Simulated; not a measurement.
One change: `CSC#C[SeH]` becomes `C#CSC`.

PBE0-D4/def2-TZVP geometries, multiplicity 1. Each molecule was computed in one conformer, which needn't be the lowest.

Scalar relativity is left out up to krypton.

| property | `CSC#C[SeH]` |
| --- | --- |
| HOMO–LUMO gap (PBE0/def2-TZVPP) / eV | 6.24 |
| HOMO energy (B3LYP/def2-TZVPP) / eV | -6.31 |
| LUMO energy (B3LYP/def2-TZVPP) / eV | -0.54 |
| HOMO energy (PBE0/def2-TZVPP) / eV | -6.54 |
| zero-point energy (PBE0-D4/def2-TZVP) / kJ/mol | 148.0 |
| size of the dipole moment (B3LYP/def2-TZVPP) / D | 1.58 |

Task: Give the same properties after the change, and the shifts. (Best estimate.)

Result: Computed: 
```csv
property,`C#CSC`,shift
HOMO–LUMO gap (PBE0/def2-TZVPP) / eV,6.32,0.08
HOMO energy (B3LYP/def2-TZVPP) / eV,-6.30,0.01
LUMO energy (B3LYP/def2-TZVPP) / eV,-0.43,0.11
HOMO energy (PBE0/def2-TZVPP) / eV,-6.52,0.02
zero-point energy (PBE0-D4/def2-TZVP) / kJ/mol,150.4,2.4
size of the dipole moment (B3LYP/def2-TZVPP) / D,1.58,0.00
```

The zero-point energy changes by 2.4 kJ/mol with -3 modes. Dipoles are sizes alone; their direction can turn.

B3LYP here is the variant with VWN-RPA as its local correlation; programs differ in this.

Spin–orbit coupling is left out; it splits and shifts lone-pair levels of the heavy atoms by tenths of an eV.

Positive LUMOs are unbound, so they and the gaps depend on the basis.

Wall times of runs on species here (8 to 9 atoms): PBE0-D4/def2-TZVPP single point (2 runs), 2.4 to 3.3 s each; PBE0-D4/def2-TZVP relaxation (2 runs), 19 to 37 s each; PBE0-D4/def2-TZVP vibrational analysis (2 runs), 93 s to 2.4 min each. They ran on 2 to 4 threads of Arm Neoverse V1 (where recorded). Some hosts were shared, so the times are rough. The program was a development build.
